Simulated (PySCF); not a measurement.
C2H6OZn, charge -1, doublet, at a GFN2-xTB geometry (such geometries of metal compounds can be far from the true shape) (a state made from the parent by changing its charge; the spin is typed, not shown lowest); PBE0/6-31G, IEF-PCM(water) (PySCF).

The PySCF input:
```python
from pyscf import gto, scf, dft, solvent

mol = gto.M(
    atom='''
Zn    0.726437    0.442213    0.086821
C    -0.388138   -1.228025   -1.171919
C    -1.876440   -0.931604   -1.243829
H    -0.242832   -2.180588   -0.643062
H    -0.003578   -1.382644   -2.194189
H    -2.066228   -0.025364   -1.826130
H    -2.276713   -0.773585   -0.243093
H    -2.468676   -1.743422   -1.711321
O    -0.151809    0.580677    1.974530
H     0.066855    1.151561    2.711398
''',
    basis='6-31g',
    charge=-1,
    spin=1,
    verbose=4,
)

mf = dft.UKS(mol)
mf.xc = 'pbe0'
mf = mf.PCM()
mf.with_solvent.method = 'IEF-PCM'
mf.with_solvent.eps = 78.3553
mf.kernel()
```

The log (banner, timings and long lists left out):

```
PySCF version 2.14.0

[INPUT] verbose = 4
[INPUT] num. atoms = 10
[INPUT] num. electrons = 57
[INPUT] charge = -1
[INPUT] spin (= nelec alpha-beta = 2S) = 1
[INPUT] symmetry False subgroup None
[INPUT] Mole.unit = angstrom
[INPUT] Symbol           X                Y                Z      unit          X                Y                Z       unit  Magmom
[...]
nuclear repulsion = 221.779226404704
number of shells = 38
number of NR pGTOs = 180
number of NR cGTOs = 66
basis = 6-31g
ecp = {}

******** <class 'pyscf.solvent._attach_solvent.PCMUKS'> ********
method = PCMUKS
initial guess = minao
damping factor = 0
level_shift factor = 0
DIIS = <class 'pyscf.scf.diis.CDIIS'>
diis_start_cycle = 1
diis_space = 8
diis_damp = 0
SCF conv_tol = 1e-09
SCF conv_tol_grad = None
SCF max_cycles = 50
direct_scf = True
direct_scf_tol = 1e-13
number electrons alpha = 29  beta = 28
XC library pyscf.dft.libxc version 7.1.2
    S. Lehtola, C. Steigemann, M. J. T. Oliveira, and M. A. L. Marques,  SoftwareX 7, 1–5 (2018)
XC functionals = pbe0
    C. Adamo and V. Barone,  J. Chem. Phys. 110, 6158 (1999)
    M. Ernzerhof and G. E. Scuseria,  J. Chem. Phys. 110, 5029 (1999)
radial grids:
    Treutler-Ahlrichs [JCP 102, 346 (1995); DOI:10.1063/1.469408] (M4) radial grids

becke partition: Becke, JCP 88, 2547 (1988); DOI:10.1063/1.454033
pruning grids: <function nwchem_prune>
grids dens level: 3
symmetrized grids: False
atomic radii adjust function: <function treutler_atomic_radii_adjust>
small_rho_cutoff = 0
******** <class 'pyscf.solvent.pcm.PCM'> (In testing) ********

WARN: PCM is an experimental feature. It is still in testing.
Features and APIs may be changed in the future.

lebedev_order = 29 (302 grids per sphere)
eps = 78.3553
frozen = False
Set gradient conv threshold to 3.16228e-05
tot grids = 121808
PCM E_diel = -0.00468742246306757
Solvent Energy = -0.00468742246306757
init E= -1933.05301981989

PCM E_diel = -0.12018592138295
Solvent Energy = -0.12018592138295
cycle= 1 E= -1933.47036901506  delta_E= -0.417  |g|= 0.694  |ddm|= 1.84
PCM E_diel = -0.157070746939032
Solvent Energy = -0.157070746939032
cycle= 2 E= -1932.38976870466  delta_E= 1.08  |g|= 1.59  |ddm|= 1.87
PCM E_diel = -0.0960307666738187
Solvent Energy = -0.0960307666738187
cycle= 3 E= -1933.66254049305  delta_E= -1.27  |g|= 0.232  |ddm|= 1.48
PCM E_diel = -0.0944681789499553
Solvent Energy = -0.0944681789499553
cycle= 4 E= -1933.68396097873  delta_E= -0.0214  |g|= 0.117  |ddm|= 0.326
PCM E_diel = -0.0926910422618324
Solvent Energy = -0.0926910422618324
cycle= 5 E= -1933.69198020329  delta_E= -0.00802  |g|= 0.0162  |ddm|= 0.127
PCM E_diel = -0.0925567422637641
Solvent Energy = -0.0925567422637641
cycle= 6 E= -1933.69209528056  delta_E= -0.000115  |g|= 0.00633  |ddm|= 0.0183
PCM E_diel = -0.0925045761452483
Solvent Energy = -0.0925045761452483
cycle= 7 E= -1933.69211878647  delta_E= -2.35e-05  |g|= 0.00137  |ddm|= 0.011
PCM E_diel = -0.0924862565178721
Solvent Energy = -0.0924862565178721
cycle= 8 E= -1933.69212068266  delta_E= -1.9e-06  |g|= 0.000799  |ddm|= 0.00379
PCM E_diel = -0.0924856668221926
Solvent Energy = -0.0924856668221926
cycle= 9 E= -1933.69212128932  delta_E= -6.07e-07  |g|= 0.000112  |ddm|= 0.00249
PCM E_diel = -0.0924827854574044
Solvent Energy = -0.0924827854574044
cycle= 10 E= -1933.6921213261  delta_E= -3.68e-08  |g|= 2.96e-05  |ddm|= 0.000671
PCM E_diel = -0.0924826897471085
Solvent Energy = -0.0924826897471085
cycle= 11 E= -1933.69212133096  delta_E= -4.86e-09  |g|= 7.32e-06  |ddm|= 0.000298
PCM E_diel = -0.0924828380971842
Solvent Energy = -0.0924828380971842
cycle= 12 E= -1933.69212133122  delta_E= -2.69e-10  |g|= 5.74e-06  |ddm|= 5.54e-05
PCM E_diel = -0.0924826635245387
Solvent Energy = -0.0924826635245387
Extra cycle  E= -1933.69212133124  delta_E= -2.05e-11  |g|= 8.71e-06  |ddm|= 1.74e-05
converged SCF energy = -1933.69212133124  <S^2> = 0.75648875  2S+1 = 2.0064783
```
